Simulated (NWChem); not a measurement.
Species: C2HCl2 cation

```xyz
5

Cl     0.2599    -2.0800     0.0000
C     -0.2427    -0.6026     0.0000
C     -0.6789     0.6214     0.0000
Cl     0.3247     1.9804     0.0000
H     -1.7783     0.7561     0.0000
```
Atoms are numbered in this order, from 1.

Computed with NWChem. Pople sets run with spherical d functions. All runs use the structure optimised with PBE0/def2-SVP. B3LYP is NWChem's, with the RPA form of VWN correlation. Atomic charges in e: unrestrained fits to the electrostatic potential beside Mulliken populations; buried atoms are poorly determined by the fit.

For level Hartree-Fock/6-31G*:

- Mulliken Cl1: 0.49
- Mulliken C2: 0.23
- Mulliken C3: -0.35
- Mulliken Cl4: 0.25

**Question.** What are these values for level B3LYP/def2-SVP?

**Answer.** The Mulliken Cl1 comes out as 0.38. The Mulliken C2 is 0.37, the Mulliken C3 comes out as -0.10 and the Mulliken Cl4 comes out as 0.15.
